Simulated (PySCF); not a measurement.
C8H13S (charge +1).
Atom-mapped SMILES: `[CH3:1][C:2](=[S:3])[CH2:4][C+:5]1[CH2:6][CH2:7][CH2:8][CH2:9]1`

Cartesian coordinates in Å at the GFN2-xTB level; atoms count from 1:
```xyz
22
C8H13S angstrom
C      3.3015   -0.4568    0.0688
C      2.0093    0.0888   -0.3907
S      1.6610    0.2919   -1.9559
C      1.0678    0.4850    0.7719
C     -0.3442    0.3346    0.4433
C     -1.2113   -0.7588    0.9032
C     -2.2903   -0.8732   -0.1853
C     -2.3759    0.5419   -0.7675
C     -0.9516    1.0653   -0.6194
H      3.7291    0.1610    0.8593
H      4.0113   -0.5410   -0.7501
H      3.1509   -1.4517    0.4952
H      1.3460   -0.0949    1.6532
H      1.3185    1.5374    0.9521
H     -1.6708   -0.4370    1.8476
H     -0.6831   -1.6882    1.1185
H     -1.9593   -1.5758   -0.9508
H     -3.2414   -1.2208    0.2069
H     -2.7240    0.5491   -1.7970
H     -3.0530    1.1620   -0.1782
H     -0.8319    2.1483   -0.6283
H     -0.2691    0.7523   -1.4983
```

NICS is the negative of the GIAO shielding at a point without a nucleus: at the ring centre (0) and 1 Å above and below it (1); zz is the component along the ring normal. Level: GIAO PBE0/pcSseg-1 (PySCF, non-relativistic, gas phase) on the GFN2-xTB geometry, one conformer.

Ring bond lengths (Å), with Mayer bond orders in brackets: C5–C6 1.469 (1.08), C6–C7 1.537 (1.00), C7–C8 1.533 (1.03), C8–C9 1.525 (1.01), C9–C5 1.426 (1.21).

Task: What do the NICS probes read (ppm)?

Result: 
```tsv
ring	type	NICS(0)	NICS(1), two faces	NICS(1)zz, two faces	rms pucker (Å)	centre to ring atoms, mean (Å)
C5–C6–C7–C8–C9	5-membered carbocycle; formal bonds all single	-0.4	-1.9 / -5.3	-1.4 / -3.9	0.14	1.26
```

Task: What do they say, and how far can they be read as aromaticity?

Result: 
- C5–C6–C7–C8–C9: mean NICS(1)zz -2.6 ppm, near zero. C6, C7, C8, C9 have four or more neighbours; no verdict on aromaticity is drawn.

Task: What are the shieldings of the ring atoms and their hydrogens in the same run (means over atoms taken as equivalent)?

Result: 
```tsv
atoms	environment	σ isotropic (ppm)	principal values of the symmetric part, first atom (ppm)
C5	formal carbocation centre	-88.6	-244.8, -155.0, 133.9
C6 (×2)	ring CH2 carbon	114.3	103.6, 126.9, 156.9
C7 (×2)	ring CH2 carbon	156.1	124.7, 170.5, 176.0
H15 (×4)	methylene hydrogen	27.11	22.5, 27.1, 34.1
H17 (×4)	methylene hydrogen	29.05	26.0, 27.6, 36.2
```

The PBE0/pcSseg-1 NMR shielding run behind this (22 atoms in its input) needed 76 s (wall time) on one thread (processor not recorded).
